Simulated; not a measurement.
Ideal-gas functions of `O[Si]([S])(Cl)Cl` radical at 400 K and 1 bar, from a frequency run at PBE0-D4/def2-TZVP.

Molar mass 148.07 g/mol, point group C1 (symmetry number 1), electronic degeneracy 2, moments of inertia 259.434, 292.642, 383.932 u Å². Harmonic wavenumbers (cm⁻¹, unscaled): 124, 133, 214, 241, 265, 295, 452, 575, 613, 843, 956, 3899.

Use S(trans) = R[1.5 ln M + 2.5 ln T − 1.1517]; rotational temperatures θ = 24.2544 K / I; S(rot) = R[ln(√π/σ · √(T³/θAθBθC)) + 1.5]; for each mode x = 1.438777 ν̃/T, S = R[x/(eˣ − 1) − ln(1 − e⁻ˣ)] and H = RT x/(eˣ − 1); 1 cm⁻¹ = 0.0119627 kJ/mol; R = 8.31446 J/(mol·K).

**Question.** By hand: the entropy, in J/(mol·K).

**Answer.** Translation 177.3. Rotation: θ = 0.0935, 0.0829, 0.0632 K, giving 123.6. Vibration, mode by mode: 15.10, 14.52, 10.69, 9.76, 9.02, 8.20, 5.13, 3.61, 3.24, 1.69, 1.22, 0.00, in all 82.2. Electronic 5.8. Sum 388.9 J/(mol·K).

**Question.** By hand: H − E and G − E in kJ/mol, counted from the electronic energy.

**Answer.** Zero-point energy ½ × 8610 × 0.0119627 = 51.5; thermal vibration 17.5; translation, rotation and pV give 4 RT = 13.3. H − E = 82.3 kJ/mol, and G − E = 82.3 − 400 × 388.9/1000 = -73.3 kJ/mol.

Vibration gives 21 % of the entropy, 29.6 J/(mol·K) of it from the modes under 150 cm⁻¹: soft modes count most, and the harmonic formula is weakest for them. The sum counts one conformer and one mirror image; others add a mixing term.

Wall times of runs on this molecule (6 atoms): PBE0-D4/def2-TZVP relaxation, 98 s; PBE0-D4/def2-TZVP vibrational analysis, 1.9 min. They ran on 4 threads of Arm Neoverse V2. The hosts were shared with other jobs. The program was a development build.
